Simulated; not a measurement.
Reactions of CH4AlBrOS (`O[CH2][Al]([SH])[Br]`).

Gas-phase electronic energies from the program, PBE0-D4/def2-TZVP geometries. CCSD(T)/CBS adds triple-zeta CCSD(T) − MP2 to the extrapolated MP2 energy (def2 sets, frozen cores). This one scheme is used for every species, atoms too. No spin–orbit coupling; open shells (•) take unrestricted orbitals. Spin–orbit coupling would lower the free atoms: a little for Al, C, O, S; clearly for Br. Bonds to Br are less sure, by a few kJ/mol each and by 10 to 20 or more in all where they break to atoms, as the def2 sets lack core-valence functions. Scalar relativity is left out up to krypton. Each species was taken in one conformer, which may not be the lowest.

```tsv
reaction	CCSD(T)/CBS(def2) (kJ/mol)
`O[CH2][Al]([SH])[Br]` + H–F → `[F][Al]([SH])[Br]` + CH₃OH	-196
`O[CH2][Al]([SH])[Br]` + H₂ → `[CH3][Al]([SH])[Br]` + H₂O	-149
`O[CH2][Al]([SH])[Br]` + dimethylamine → `C[N](C)[Al]([SH])[Br]` + CH₃OH	-112
`O[CH2][Al]([SH])[Br]` + `C=N` → `C=NCO` + `[SH][AlH][Br]`	10
`O[CH2][Al]([SH])[Br]` → `[SH][Al][Br]`• + `[CH2]O`•	?
`O[CH2][Al]([SH])[Br]` + H₂S → `[SH][Al]([SH])[Br]` + CH₃OH	?
`O[CH2][Al]([SH])[Br]` + H₂ → `[SH][AlH][Br]` + CH₃OH	-39
`O[CH2][Al]([SH])[Br]` + `CC(O)F` → `CC(F)OCO` + `[SH][AlH][Br]`	?
`O[CH2][Al]([SH])[Br]` + HCl → `[SH][Al]([Cl])[Br]` + CH₃OH	-178
`O[CH2][Al]([SH])[Br]` → Al• + Br• + C• + 4 H• + O• + S•	3054
```

Task: Fill in the missing values. (Best estimate.)

Result: the program gave: `O[CH2][Al]([SH])[Br]` → `[SH][Al][Br]`• + `[CH2]O`•: +301.8 kJ/mol; `O[CH2][Al]([SH])[Br]` + H₂S → `[SH][Al]([SH])[Br]` + CH₃OH: -130.4 kJ/mol; `O[CH2][Al]([SH])[Br]` + `CC(O)F` → `CC(F)OCO` + `[SH][AlH][Br]`: +15.8 kJ/mol.

Largest T1 diagnostic: 0.018, for Al•.

Wall times of runs on species here (2 to 13 atoms): PBE0-D4/def2-TZVP relaxation (20 runs), 0.15 s to 6.1 min each on 2 to 4 threads, plus one NVIDIA H100 GPU for 2 of the runs; PBE0-D4/def2-TZVP vibrational analysis (17 runs), 0.15 s to 3.9 min each on 2 to 4 threads. They ran on various AMD EPYC, Arm Neoverse and Intel Xeon processors (where recorded). Some hosts and some GPUs were shared with other jobs. The program was a development build.
